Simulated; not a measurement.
A set of 12 reactions (group exchange), with CCSD(T)/CBS values in kJ/mol:

```tsv
reaction	ΔE
`C[SiH2][Se][SiH3]` + BH₃ → `B[Se][SiH2]C` + SiH₄	-30.5
`[OH][Ga]([SiH3])[SH]` + `CC(F)F` → `CC(F)(F)[SiH3]` + `[OH][GaH][SH]`	59.1
`[SiH3]CCI` + `[Cl][AlH][Cl]` → `[SiH3][AlH][Cl]` + `ClCCI`	209.8
`C[SiH2]C(F)(F)Cl` + `CO[SiH2][SiH2]F` → `C[SiH2][SiH2][SiH2]F` + `COC(F)(F)Cl`	73.3
`N[SiH](O)[SiH2]O` + CH₄ → `C[SiH](N)[SiH2]O` + H₂O	110.7
`C[SiH2][Se][SiH3]` + `C=O` → `C[SiH2][Se]C=O` + SiH₄	67.8
`C[SiH2][GaH][NH2]` + CH₃SH → `[NH2][GaH][CH2]S` + `C[SiH3]`	22.3
`C[SiH](C)[TeH]` + CH₃OH → `OC[TeH]` + `C[SiH2]C`	99.1
`OC1=C[SiH2][SiH2]1` + CH₄ → `CC1=C[SiH2][SiH2]1` + H₂O	-16.1
`BB(N)C[SiH3]` + CH₄ → `BB(C)C[SiH3]` + NH₃	118.6
`F[SiH](F)[SiH](Cl)Cl` + GeH₄ → `F[SiH](F)[GeH3]` + `Cl[SiH2]Cl`	-23.2
`[OH][Ga]([SiH3])[SH]` + `B[SiH2][SiH3]` → `B[SiH2][SiH2][SiH3]` + `[OH][GaH][SH]`	15.7
```

Computed with an electronic-structure code on PBE0-D4/def2-TZVP structures; ΔE is electronic, products minus reactants. CBS: MP2 limit from def2 TZ/QZ plus the TZ coupled-cluster correction, frozen cores. This one scheme is used for every species. DFT in def2-TZVPP. B3LYP here is the variant with VWN-RPA as its local correlation; programs differ in this. Elements past krypton have def2 core potentials. For Ga, Ge, I, Se, Te outer-core shells are correlated without core-valence functions, which leaves a few kJ/mol of doubt a bond. Scalar relativity is left out up to krypton. Each species was taken in one conformer, which may not be the lowest.

Give the mean, mean absolute and largest difference (level minus CCSD(T)/CBS, kJ/mol) for: PBE-D4, PBE0-D4, B3LYP-D4, ωB97M-V, PBE0, B3LYP, HF/def2-TZVPP, MP2/def2-TZVPP, SCS-MP2/def2-TZVPP, CCSD/def2-TZVPP, CCSD(T)/def2-TZVPP, MP2/def2-QZVPP, SCS-MP2/def2-QZVPP, CCSD/CBS(def2). (Estimate.)

The calculation gave: 
```
             level  mean  mean absolute  largest
            PBE-D4  -4.1           11.1    -23.7
           PBE0-D4  -1.4            7.3    -21.2
          B3LYP-D4   1.3            5.3    -13.7
           ωB97M-V   0.8            3.1     11.1
              PBE0  -1.7            7.6    -20.5
             B3LYP   0.9            8.1    -18.9
     HF/def2-TZVPP   7.0            7.3     21.7
    MP2/def2-TZVPP   0.8            2.7     10.7
SCS-MP2/def2-TZVPP   1.3            3.2      6.1
   CCSD/def2-TZVPP   0.2            1.9     -4.8
CCSD(T)/def2-TZVPP  -1.2            2.8     -7.4
    MP2/def2-QZVPP   1.5            3.5     12.2
SCS-MP2/def2-QZVPP   2.0            3.4     10.8
    CCSD/CBS(def2)   1.4            1.8      5.6
```

The largest T1 diagnostic in the set is 0.015, for `C=O` (customary mark 0.02).

CCSD(T)/CBS is a level of theory with its own doubt, and the functionals carry their triple-zeta basis error, so these figures describe this set and don't rank the functionals.

Wall times of runs on species here (3 to 15 atoms): PBE-D4/def2-TZVPP single point (41 runs), 0.25 to 3.5 s each on 2 to 4 threads, plus one NVIDIA H100 GPU for one of the runs; B3LYP-D4/def2-TZVPP single point (41 runs), 0.25 to 8 s each on 2 to 4 threads, plus one NVIDIA H100 GPU for one of the runs; wB97M-V/def2-TZVPP single point (41 runs), 0.55 to 18 s each on 2 to 4 threads, plus one NVIDIA H100 GPU for one of the runs; CCSD(T)/def2-QZVPP single point (11 runs), 1.4 to 87 s each on 2 to 4 threads, plus one NVIDIA H100 GPU for one of the runs; MP2/def2-QZVPP single point (29 runs), 7.5 to 38 s each on 2 to 4 threads, plus one NVIDIA H100 GPU for one of the runs; PBE0-D4/def2-TZVP vibrational analysis (35 runs), 0.8 s to 4.2 min each on 2 to 4 threads. They ran on various AMD EPYC, Arm Neoverse and Intel Xeon processors (where recorded). Some hosts and some GPUs were shared, and the program was a development build.
